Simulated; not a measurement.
PBE against PBE0 for disilicic acid, multiplicity 1. Each level is taken at its own relaxed geometries (where no basis is named, def2-SVP; DFT functionals carry a dispersion term only where D3 is named).

The structure compared is the lowest at PBE0 among those that both levels reach and that pass the checks made (modes over 15 cm⁻¹, clear bonding, no singlet with degenerate open orbitals and, where defined, T1 under 0.022 for singlets or 0.03 for open shells and <S²> within 0.1 of the pure value). Its geometry at PBE0:

```xyz
15

O     -0.4869     2.4560    -1.5497
Si     0.3853     1.3414    -0.7075
O      1.1002     0.3324    -1.7914
O      1.4089     2.1539     0.2876
O     -0.5692     0.4268     0.2956
Si    -0.5077    -1.1085     0.8604
O     -2.0407    -1.6983     0.9545
O      0.4748    -1.9051    -0.2208
O      0.1909    -1.3201     2.3290
H     -0.7713     2.1613    -2.4198
H      1.1356    -0.5871    -1.4772
H      1.8341     2.9242    -0.0992
H     -2.6749    -1.3108     0.3444
H      0.8841    -2.7157     0.0978
H     -0.3630    -1.1505     3.0963
```
Charge 0, spin multiplicity 1.

| quantity | PBE | PBE0 | PBE − PBE0 |
|---|---|---|---|
| mean O–H bond (Å) | 0.975 | 0.963 | +0.012 |
| mean O–Si bond (Å) | 1.665 | 1.647 | +0.018 |
| highest mode (cm⁻¹) | 3776 | 3946 | -170 |
| harmonic zero-point energy (kcal/mol) | 56.74 | 58.97 | -2.23 |

The ab initio and DFT runs are restricted. PBE started from a stationary point reached with GFN2-xTB; PBE0 started from a stationary point reached with GFN2-xTB. Only some starts were tried; other isomers or loose complexes may lie lower. Modes are matched by rank, not by symmetry. 

PBE0 is itself an approximate functional, so these are differences between two approximations. Differences are taken before rounding.
Bonds are judged by distance (1.2 times the sum of covalent radii, 1.32 for bridging hydrogen, 1.5 where pieces are held stiffly; atoms across a flat four-ring of two O, N, S or halogen bridges, and doubly bridged s-block atoms, are not joined).
